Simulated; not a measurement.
Correlation energies from several functionals, in hartree. Species: Sc19+ [He]; Ba [Xe] 6s2; Hs2+ [Rn] 5f14 6d5 7s1. All-electron calculation, non-relativistic Kohn-Sham, PBE, spin-polarised, spherical densities, point nucleus. Program: a radial shooting solver on a logarithmic mesh with Libxc functionals. Every spin shell is full or empty, so the densities are truly spherical. Functionals are evaluated on that one density, not self-consistently.

| functional | Sc19+ | Ba | Hs2+ |
|---|---|---|---|
| PW92 | -0.24518 | -5.3562 | -11.560 |
| Wigner | -0.11116 | -2.9696 | -5.6358 |
| Chachiyo | -0.24347 | -5.2879 | -11.443 |
| PBEsol | -0.062786 | -3.4026 | -7.7721 |
| LYP | -0.049987 | -2.8321 | -5.8891 |
| P86 | -0.14779 | -3.4225 | -7.8109 |
| OP (B88) | -0.080944 | -2.7457 | -5.8077 |
| SCAN | -0.045074 | -3.0165 | -7.0475 |
| Tao-Mo | -0.033513 | -2.9105 | -6.8685 |

Run times: 3 timed runs behind this needed 0.05 to 0.34 s of wall time each, on one thread of Arm Neoverse V2. The hosts were shared with other jobs, which can slow a run.
